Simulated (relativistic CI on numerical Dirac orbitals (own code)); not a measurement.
# Hyperfine structure of Th43+, mass number 229

Method of calculation: Dirac-Coulomb-Breit CI, KLI orbitals optimised for each configuration, model QED, unscaled Slater integrals (own radial code, finite nucleus).

Configuration list (outside the closed core [Ar] 3d10): 4s²4p⁶4d¹⁰4f, 4s²4p⁶4d⁹4f², 4s²4p⁶4d¹⁰5s, 4s²4p⁵4d¹⁰4f², 4s²4p⁶4d¹⁰5p, 4s4p⁶4d¹⁰4f², 4s²4p⁴4d¹⁰4f³, 4s²4p⁶4d¹⁰5d, 4s²4p⁶4d⁹4f5s, 4s²4p⁶4d⁸4f²5s, 4s²4p⁶4d¹⁰5f, 4s²4p⁶4d⁹5s², 4s²4p⁶4d⁹4f5p, 4p⁶4d¹⁰4f³, 4s²4p⁶4d⁹5s5p, 4s²4p⁶4d¹⁰5g. Levels of other configurations are missing.

Nuclear spin I = 5/2, μ = 0.46 μN, Q = 3.11 b (tables of Stone and Pyykkö). The electronic factors are computed for point nuclear moments, without core polarisation or the Bohr-Weisskopf and QED corrections.

| Level | E (cm⁻¹) | A (MHz) | B (MHz) |
| --- | --- | --- | --- |
| 4s²4p⁶4d¹⁰4f ²F°5/2 | 0 | 2125 | 38000 |
| 4s²4p⁶4d¹⁰4f ²F°7/2 | 107756 | 1135 | 41800 |
| 4s²4p⁶4d⁹4f² ⁴F3/2 | 2203991 | 716 | -7000 |
| 4s²4p⁶4d⁹4f² ⁴P1/2 | 2315943 | 6648 |  |

Levels with J = 0, under 50 % of one LS term, or S terms without an open s electron are left out. Small factors come from cancelling terms and can be off by tens of per cent or more.

At this charge energies of transitions that change n are usually good to better than 1 %, and those within a shell (Δn = 0) to a few per cent.

Problem. Give the hyperfine levels of 4s²4p⁶4d¹⁰4f ²F°5/2 relative to its centre of gravity.

Solution. With K = F(F + 1) − I(I + 1) − J(J + 1), E = AK/2 + B[¾K(K + 1) − I(I + 1)J(J + 1)]/[2I(2I − 1)J(2J − 1)]: F = 0: 7979, F = 1: 992.4, F = 2: -9564, F = 3: -16860, F = 4: -10630, F = 5: 22780 MHz.

LS names give the leading component of a level, which can be under half, so a name can repeat, a term be missing and a line seem to break the LS rules.

Time and hardware: the run behind this took 1.6 s of wall time on one thread (processor not recorded).
